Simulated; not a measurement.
Someone proposes this structure and relaxes it. [O2Si]− (intended: bonds O1–Si2, Si2–O3), positions of Si2 and O3 exchanged.

```xyz
3

O      1.4133    -0.2191     0.0233
Si    -1.4155    -0.2047    -0.0246
O      0.0022     0.4238     0.0013
```
Charge -1, spin multiplicity 2.

### Question
Where does a relaxation with r2SCAN0/def2-TZVPD, unrestricted as run take it?

### Answer
After 8 energy evaluations the energy has fallen by 18.34 kJ/mol and it keeps the bonding that the shown geometry already has, which is not the intended one. The end point (Cs): minimum.

Final geometry:
Bonds (Å): O1–O3 1.434, Si2–O3 1.609; angles (°): O1–O3–Si2 120.4.

Another start of this set ends 539.5 kJ/mol lower at this level (the intended structure, bonds O1–Si2, Si2–O3; C2v). At the end point <S²> = 0.77. Bonds are judged by distance (1.2 times the sum of covalent radii, 1.32 for bridging hydrogen, 1.5 where pieces are held stiffly; atoms across a flat four-ring of two O, N, S or halogen bridges, and doubly bridged s-block atoms, are not joined).
